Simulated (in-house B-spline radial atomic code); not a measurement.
Spin-orbit splittings of orbital energies (j = l + 1/2 less j = l - 1/2) and ratios of mean radii (lower j over upper j) along the 57-electron series, configuration [Kr] 4d10 4f11. Computed with an all-electron radial atomic-structure program (B-spline basis): Dirac-Hartree-Fock, average of the configuration, finite nuclei.

```json
{"ion": "Tl24+", "Z": "81", "splitting of 4d (eV)": "23.224", "radius ratio of 4d": "0.97793", "splitting of 4f (eV)": "5.4203", "radius ratio of 4f": "0.98947", "splitting of 3d (eV)": "98.933", "radius ratio of 3d": "0.97068"}
{"ion": "Pb25+", "Z": "82", "splitting of 4d (eV)": "24.915", "radius ratio of 4d": "0.97753", "splitting of 4f (eV)": "5.9163", "radius ratio of 4f": "0.98928", "splitting of 3d (eV)": "104.9", "radius ratio of 3d": "0.96992"}
{"ion": "Bi26+", "Z": "83", "splitting of 4d (eV)": "26.698", "radius ratio of 4d": "0.97712", "splitting of 4f (eV)": "6.4429", "radius ratio of 4f": "0.98909", "splitting of 3d (eV)": "111.13", "radius ratio of 3d": "0.96916"}
{"ion": "Po27+", "Z": "84", "splitting of 4d (eV)": "28.577", "radius ratio of 4d": "0.9767", "splitting of 4f (eV)": "7.0014", "radius ratio of 4f": "0.98889", "splitting of 3d (eV)": "117.65", "radius ratio of 3d": "0.96839"}
{"ion": "At28+", "Z": "85", "splitting of 4d (eV)": "30.554", "radius ratio of 4d": "0.97627", "splitting of 4f (eV)": "7.593", "radius ratio of 4f": "0.98869", "splitting of 3d (eV)": "124.46", "radius ratio of 3d": "0.96761"}
{"ion": "Rn29+", "Z": "86", "splitting of 4d (eV)": "32.635", "radius ratio of 4d": "0.97583", "splitting of 4f (eV)": "8.2189", "radius ratio of 4f": "0.98847", "splitting of 3d (eV)": "131.56", "radius ratio of 3d": "0.96681"}
{"ion": "Fr30+", "Z": "87", "splitting of 4d (eV)": "34.821", "radius ratio of 4d": "0.97538", "splitting of 4f (eV)": "8.8803", "radius ratio of 4f": "0.98825", "splitting of 3d (eV)": "138.98", "radius ratio of 3d": "0.96601"}
{"ion": "Ra31+", "Z": "88", "splitting of 4d (eV)": "37.116", "radius ratio of 4d": "0.97492", "splitting of 4f (eV)": "9.5787", "radius ratio of 4f": "0.98802", "splitting of 3d (eV)": "146.71", "radius ratio of 3d": "0.9652"}
{"ion": "Ac32+", "Z": "89", "splitting of 4d (eV)": "39.524", "radius ratio of 4d": "0.97446", "splitting of 4f (eV)": "10.315", "radius ratio of 4f": "0.98779", "splitting of 3d (eV)": "154.77", "radius ratio of 3d": "0.96437"}
{"ion": "Th33+", "Z": "90", "splitting of 4d (eV)": "42.05", "radius ratio of 4d": "0.97398", "splitting of 4f (eV)": "11.091", "radius ratio of 4f": "0.98755", "splitting of 3d (eV)": "163.16", "radius ratio of 3d": "0.96354"}
{"ion": "Pa34+", "Z": "91", "splitting of 4d (eV)": "44.696", "radius ratio of 4d": "0.97349", "splitting of 4f (eV)": "11.908", "radius ratio of 4f": "0.9873", "splitting of 3d (eV)": "171.9", "radius ratio of 3d": "0.96269"}
{"ion": "U35+", "Z": "92", "splitting of 4d (eV)": "47.466", "radius ratio of 4d": "0.97299", "splitting of 4f (eV)": "12.766", "radius ratio of 4f": "0.98705", "splitting of 3d (eV)": "181", "radius ratio of 3d": "0.96184"}
```

(1) With what power of Z does the column «splitting of 4f (eV)» change over this range?

Results:

(1) A fit of the logarithm of its size against log Z from Z = 81 to 92 has slope 6.72. An unscreened hydrogenic electron would give 4 at low Z; screening and relativity both raise the apparent power.

Cost: 12 timed runs behind this took 0.56 to 2 s of wall time each (median 1 s), on one thread (processor not recorded).
